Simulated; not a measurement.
Neutral krypton, configuration [Ar] 3d10 4s1.75 4p6 5p0.25 (fractional occupations, a model configuration). Method: non-relativistic Kohn-Sham, PBE, spin-polarised, spherical densities, point nucleus; open shells are filled with parallel spins first; computed with a radial shooting solver on a logarithmic mesh with Libxc functionals.

Normalised radial functions P(r) = r R(r), r in bohr:

```
   r/bohr * 3d up, o 3d down (the largest magnitude, 1.34, reaches the edge; | marks zero, & curves that meet)
 0.003137 &
 0.005111 &
 0.008326 &
  0.01356 &
  0.02192 &
  0.03571 |&
  0.05817 |  &
  0.09476 |         &
   0.1531 |                       &
   0.2495 |                                           &
   0.4064 |                                                      &
   0.6621 |                                          &
     1.07 |                  &
    1.743 |   &
    2.839 &
    4.626 &
    7.475 &
    12.18 &
    19.84 &
    32.32 &
```

3d up: eigenvalue -85.832 eV, 0 radial nodes, <r> = 0.554 bohr, 90 % of the charge inside 0.906 bohr. 3d down: eigenvalue -85.782 eV, 0 radial nodes, <r> = 0.554 bohr, 90 % of the charge inside 0.905 bohr.

The calculation behind this took 0.3 s of wall time on one thread (processor not recorded).
